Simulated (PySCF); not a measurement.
One molecule, one basis, several functionals.

Compound: C₃H₉GaSi.
SMILES: `C1[CH2][GaH][CH2][SiH2]1`

PySCF, def2-SVPD basis, density fitting, gas phase, PBE0-D3(BJ)/def2-SVP geometry; singlet excitations by full TDDFT with frozen cores, triplets by Tamm–Dancoff TDDFT and ionisation energies by ΔSCF, from the lowest of the holes tried. One functional is left out:

```
functional  exact exchange (%)  HOMO energy (eV)  LUMO energy (eV)  lowest singlet excitation (eV)  lowest triplet excitation (eV)  mean polarisability (au)  vertical ionisation energy (eV)
       LDA                   0             -6.20             -2.31                            4.02                            3.78                      95.3                             9.01
       PBE                   0             -6.06             -2.05                            4.10                            3.82                      93.6                             8.83
      PBE0                  25             -7.20             -1.23                            4.53                            4.22                      89.7                             9.06
 BHandHLYP                  50             -8.24             -0.48                            4.81                            4.50                      86.7                             9.12
```

**Question.** Predict the row of B3LYP (20 % exact exchange) by straight lines through the other rows, and check it.

**Answer.** 
| property | line | computed | computed − line | PBE0 (25 %), for comparison |
| --- | --- | --- | --- | --- |
| HOMO energy (eV) | -6.98 | -6.99 | -0.01 | -7.20 |
| LUMO energy (eV) | -1.47 | -1.51 | -0.04 | -1.23 |
| lowest singlet excitation (eV) | 4.38 | 4.35 | -0.03 | 4.53 |
| lowest triplet excitation (eV) | 4.10 | 4.08 | -0.02 | 4.22 |
| mean polarisability (au) | 91.1 | 90.6 | -0.5 | 89.7 |
| vertical ionisation energy (eV) | 9.01 | 9.04 | +0.03 | 9.06 |

**Question.** Which of these properties follows the share of exact exchange most closely, and which least?

**Answer.** Most closely the HOMO energy, least the vertical ionisation energy; the correlations over the tabulated rows are HOMO energy -0.998, lowest triplet excitation 0.994, LUMO energy 0.990, lowest singlet excitation 0.988, mean polarisability -0.978, vertical ionisation energy 0.794. The HOMO energy moves by -0.423 eV for every 10 %. Functionals with the same share still differ in their other parts: at 0 % LDA and PBE differ by 0.14 eV in it.

Wall time of the runs with 14 atoms in the input: TDDFT BHandHLYP/def2-SVPD, 99 s; TDDFT LDA/def2-SVPD, 2.4 min; TDDFT B3LYP/def2-SVPD, 3.3 min; TDDFT PBE0/def2-SVPD, 3.5 min; TDDFT PBE/def2-SVPD, 4.1 min. They ran on one thread of Arm Neoverse V2. Each time covers all that its run computed. The hosts were shared with other jobs.
